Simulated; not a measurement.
Q: Ac II, 88 electrons, occupied as [Rn] 5f1 7s1 (not the ground configuration). All-electron calculation, Dirac Kohn-Sham, PBE, spin-unpolarised, spherical densities, finite nucleus; open shells fill j = l - 1/2 first; Fermi nuclear charge, rms radius 5.6697 fm. Program: a radial shooting solver on a logarithmic mesh with Libxc functionals. Some entries of the table are withheld. Estimate them.

orbital,occ.,eigenvalue (eV),<r> (bohr),<1/r> (bohr^-1)
1s1/2,2,-106759.7,0.01434,115.6
2s1/2,2,-19691.51,0.05946,29.03
2p1/2,2,-18982.72,0.04833,29.00
2p3/2,4,-15733.22,0.05815,21.93
3s1/2,2,-4911.138,0.1547,10.60
3p1/2,2,-4585.769,0.1455,10.51
3p3/2,4,-3843.808,0.1632,8.649
3d3/2,4,-3316.482,0.1410,8.552
3d5/2,6,-3163.377,0.1463,8.163
4s1/2,2,-1221.646,0.3376,4.534
4p1/2,2,-1075.925,0.3366,4.426
4p3/2,4,-885.8859,0.3724,3.785
4d3/2,4,-650.4182,0.3710,3.600
4d5/2,6,-615.1786,0.3819,3.464
4f5/2,6,-306.6316,0.3761,3.180
4f7/2,8,-297.7570,0.3817,3.129
5s1/2,2,-263.5564,0.7154,1.979
5p1/2,2,-208.6515,0.7484,(1)
5p3/2,4,-166.0981,0.8288,(2)
5d3/2,4,-85.9121,0.9475,1.399
5d5/2,6,-79.7776,0.9775,1.349
6s1/2,2,-43.8566,1.619,0.8155
6p1/2,2,-28.9250,1.833,0.7126
6p3/2,4,-22.4957,2.076,0.6180
7s1/2,1,-8.1824,4.143,0.3033
5f5/2,1,-3.8449,2.244,0.6547
5f7/2,0,-3.4892,2.407,0.6202

A: 
(1) 5p1/2 <1/r> (bohr^-1): 1.867
(2) 5p3/2 <1/r> (bohr^-1): 1.632

Cost: the run behind this needed 0.23 s of wall time on one thread (processor not recorded).
